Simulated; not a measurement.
Reactions of `CC([SiH3])[TeH]`.

Calculated with an electronic-structure code (gas phase, PBE0-D4/def2-TZVP geometries, no zero-point term in ΔE). CCSD(T)/CBS is the MP2 limit (def2-TZVPP, def2-QZVPP) plus CCSD(T) − MP2 in def2-TZVPP, frozen cores. This one scheme is used for every species. Double bonds are as drawn, so ΔE can hold a change between cis and trans. Elements past krypton have def2 core potentials. For In, Se, Te outer-core shells are correlated without core-valence functions, which leaves a few kJ/mol of doubt a bond. Scalar relativity is left out up to krypton. One conformer a species, not always the lowest.

Q: Order these by ΔE at CCSD(T)/CBS, lowest first. (Best estimate.)
A. `CC([SiH3])[TeH]` + H₂O → `OC([SiH3])[TeH]` + CH₄
B. `CC([SiH3])[TeH]` + `C/C=N/CF` → `C/C=N\C[TeH]` + `CC(F)[SiH3]`
C. `CC([SiH3])[TeH]` + `FC(F)(F)[SeH]` → `FC(F)(F)[SiH3]` + `CC([SeH])[TeH]`
D. `CC([SiH3])[TeH]` → `CC[SiH2][TeH]`
E. `CC([SiH3])[TeH]` → `[SiH2]` + `CC[TeH]`
F. `CC([SiH3])[TeH]` + `C[SiH](N)[SeH]` → `N[SiH]([SiH3])[SeH]` + `CC(C)[TeH]`
G. `CC([SiH3])[TeH]` + `C[BH][InH2]` → `[InH2][BH][TeH]` + `CC(C)[SiH3]`
H. `CC([SiH3])[TeH]` + H–F → `FC([SiH3])[TeH]` + CH₄

A: D (-0.96 eV), G (-0.80 eV), C (+0.07 eV), B (+0.37 eV), F (+0.45 eV), A (+0.59 eV), H (+0.68 eV), E (+2.44 eV).

Largest T1 diagnostic: 0.016, for `[InH2][BH][TeH]`.

Wall-clock times of runs on species here (2 to 14 atoms): CCSD(T)/def2-QZVPP single point (4 runs), 0.75 to 4.8 s each on 2 threads; PBE0-D4/def2-TZVP vibrational analysis (16 runs), 0.8 s to 4.3 min each on 2 to 4 threads. They ran on various AMD EPYC, Arm Neoverse and Intel Xeon processors (where recorded). Some hosts were shared with other jobs. The program was a development build.
